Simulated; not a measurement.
Born–Oppenheimer molecular dynamics of ClH₅OSi₂ (9 atoms, charge 0, multiplicity 1). It goes on from the last frame of an earlier run, with new velocities.

Computed with RKS r2SCAN-D4/def2-SVP.

```json
{
 "ensemble": "NVE (velocity Verlet)",
 "time step": "0.5 fs",
 "steps asked": "100",
 "starting velocities drawn for": "400 K",
 "seed": "798431"
}
```

First frame:

```xyz
9
Properties=species:S:1:pos:R:3
Si 0.317 -0.096 0.112
Cl -0.482 0.616 1.954
H 1.657 -0.882 0.328
H 0.464 0.964 -1.014
O -0.835 -1.205 -0.274
Si -1.535 -2.497 0.527
H -1.079 -2.684 1.872
H -2.976 -2.082 0.578
H -1.704 -3.660 -0.357
```

Problem. What does the run give?

Solution. All steps were run.

* steps done: 100
* time covered: 50 fs
* mean temperature over the second half: 479 K
* spread of the potential energy over the second half: 5.7 meV per atom
* mean potential energy of the second half above the start: -8.0 meV per atom

The conserved energy stayed within 0.17 meV per atom of its start (net change -0.018 meV per atom), so the integration is sound. A run of 0.05 ps of so small a system gives no equilibrium averages.

Problem. What happens to the structure?

Solution. The same pairs are bonded in the first frame and the last. Pairs count as bonded within 1.25 times the sum of covalent radii (0.12 Å more for H–H). The details hang on the random start.

Problem. How do temperature and energy run in time?

Solution. 
```csv
time (fs),T (K),potential energy less start (eV),conserved less start (meV/atom)
0,400,0.000,0.00
2.5,502,-0.093,-0.12
5,442,-0.039,-0.05
7.5,453,-0.048,0.01
10,660,-0.237,-0.15
12.5,618,-0.197,-0.06
15,570,-0.154,-0.02
17.5,631,-0.210,-0.14
20,479,-0.072,-0.04
22.5,403,-0.003,0.00
25,498,-0.090,-0.12
27.5,442,-0.038,-0.03
30,459,-0.054,-0.02
32.5,566,-0.152,-0.14
35,445,-0.041,-0.03
37.5,420,-0.019,-0.03
40,510,-0.100,-0.13
42.5,414,-0.013,-0.02
45,448,-0.044,-0.02
47.5,590,-0.174,-0.16
50,467,-0.061,-0.02
```

Time of the run: 5.6 min on 2 threads of Arm Neoverse V1, on a shared host, peak memory 0.14 GiB.
